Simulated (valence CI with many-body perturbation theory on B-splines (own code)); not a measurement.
# Fl⁸⁰⁺ in brief

Method: valence CI with perturbative core correlation (CI+MBPT): six valence electrons over a frozen Dirac-Fock core [Ar] 3d10, radial functions for each j: 9 s, 9 p, 8 d, 6 f, 3 g, 1 h, with the one-electron correlation potential Σ1, the two-electron term Σ2, the three-electron term Σ3, Breit, model QED; selected CI, second order for the rest, scaled by the run's own slope (own B-spline code, finite nucleus).

No measured spectrum was set against this ion. As an estimate, large intervals hold to a few tenths of a per cent, small ones and those within an open d or f shell to about a per cent. Among the levels kept, up to 720 cm⁻¹ of a level comes from second order outside the variational space, and about a tenth of that is noise between levels of different J, which matters for small intervals. The start configuration was taken from a lighter ion of the sequence.

Levels are named by their leading jj configuration (3d3/2^4 stands for four electrons in 3d with j = 3/2), which in mixed levels can hold well under half, so a name can repeat and another be missing.

Rates and lifetimes use the calculated energies. Strong lines usually hold to 10 to 20 %, long lifetimes can be off by a factor of two.

**Question.** What is the ground level?

**Answer.** (4s^2 4p1/2^2 4p3/2^2) J=2, composition 67 % 4s2 4p4 3P + 33 % 4s2 4p4 1D, g = 1.321.

**Question.** Where does the other parity begin?

**Answer.** At (4s^2 4p1/2^2 4p3/2 4d3/2) J=2, 307.1 eV.

**Question.** Among levels below 1268.9 eV, which E1 lines absorb most strongly from the ground level?

**Answer.** to (4s^2 4p1/2^2 4p3/2 4d5/2) J=3 at 2.382 nm, f = 0.512; to (4s^2 4p1/2^2 4p3/2 4d5/2) J=2 at 2.466 nm, f = 0.145; to (4s^2 4p1/2^2 4p3/2 4d3/2) J=2 at 4.037 nm, f = 0.0140.

**Question.** What are the static dipole polarisabilities of the lowest levels?

**Answer.** (4s^2 4p1/2^2 4p3/2^2) J=2 0.00365; (4s^2 4p1/2^2 4p3/2^2) J=0 0.00364 bohr³, of which the core gives 0.000250.

**Question.** How well does LS coupling describe the low levels?

**Answer.** Among the lowest 20 levels the leading LS term, summed over configurations, holds 42 % on average. For single configurations the figures are 41 % in LS and 95 % in jj coupling. Terms mix most in the J = 2 level at 820.1 eV, where the leading one holds 23 %.

**Question.** What is the ionisation energy?

**Answer.** 6816.8 eV.

**Question.** Name the longest-lived excited levels whose lifetime is computed, and their main decay.

**Answer.** (4s^2 4p1/2^2 4p3/2 4d3/2) J=0 at 312.9 eV lives 2.70 s, mostly by M2 to (4s^2 4p1/2^2 4p3/2^2) J=2; (4s^2 4p1/2^2 4p3/2^2) J=0 at 16.4 eV lives 76.6 ms, mostly by E2 to (4s^2 4p1/2^2 4p3/2^2) J=2; (4s^2 4p1/2^2 4p3/2 4d5/2) J=4 at 493.2 eV lives 30.2 ns, mostly by M1 to (4s^2 4p1/2^2 4p3/2 4d3/2) J=3.

The calculation behind this took 11 min (wall time) on one thread of Intel Xeon at 2.3 GHz. The host was shared with other jobs, which can slow a run.
